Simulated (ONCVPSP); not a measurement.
## Building the ONCV potential for platinum (Pt) (LDA (Perdew-Wang 92), fully relativistic).

```
Element                 : Pt
Generator               : ONCVPSP 4.0.1
Type                    : optimised norm-conserving Vanderbilt (ONCV)
Functional              : LDA (Perdew-Wang 92)
Relativity              : fully relativistic
Frozen core             : [Kr] 4d10 4f14
Valence charge          : 18
Reference configuration : 5s2 5p6 5d9 6s0.5 6p0.5
Partial waves           : 5s+6s: rc 1.50 bohr, ncon 5, nbas 9, qcut 8.5 1/bohr, 2 projectors; 5p+6p: rc 2.00 bohr, ncon 4, nbas 8, qcut 8.2 1/bohr, 2 projectors; 5d: rc 2.20 bohr, ncon 3, nbas 8, qcut 6.4 1/bohr, 2 projectors, debl 0.9 Ha
Local potential         : polynomial inside 1.10 bohr (lpopt 5, dvloc0 0 Ha)
Core correction         : none
```

Open shells are filled in proportion to 2j + 1.

Calculated quality:

| Property | Result |
| --- | --- |
| Cutoffs needed | 30 Ha and 34 Ha (the cutoffs (Ha) at which the residual kinetic energy of the hardest occupied pseudo-wave falls to 1 and 0.1 mHa per electron) |
| Ghost test | no bound ghost flagged; GHOST(+) flagged for s at 164.6 eV |
| Configuration tests | 2 of 4 tests not solved or not reliable |

Generation and tests took about 7.6 s on one core of a shared server CPU.
